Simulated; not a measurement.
Correlation energies from several functionals, in hartree. Species: Yb [Xe] 4f14 6s2; Be+ [He] 2s1; Yb2+ [Xe] 4f14. All-electron calculation, non-relativistic Kohn-Sham, r2SCAN, spin-polarised, spherical densities, point nucleus; meta-GGA in the generalised Kohn-Sham scheme. Program: a radial shooting solver on a logarithmic mesh with Libxc functionals. Every spin shell is full or empty, so the densities are truly spherical. Functionals are evaluated on that one density, not self-consistently.

| functional | Yb | Be+ | Yb2+ |
|---|---|---|---|
| PW92 | -7.1103 | -0.17278 | -7.0485 |
| VWN5 | -7.1399 | -0.17362 | -7.0782 |
| Chachiyo | -7.0283 | -0.16938 | -6.9681 |
| LYP | -3.7353 | -0.061422 | -3.6921 |
| P86 | -4.6553 | -0.054968 | -4.6095 |
| AM05 | -6.6773 | -0.15111 | -6.6238 |
| OP (B88) | -3.6472 | -0.068532 | -3.6201 |
| TPSS | -4.1304 | -0.052196 | -4.0976 |
| revTPSS | -4.1703 | -0.055089 | -4.1331 |
| SCAN | -4.1957 | -0.050128 | -4.1496 |
| r2SCAN | -4.2132 | -0.050192 | -4.1658 |

Time and hardware: 3 timed runs behind this needed 0.1 to 0.26 s of wall time each, on one thread (processor not recorded).
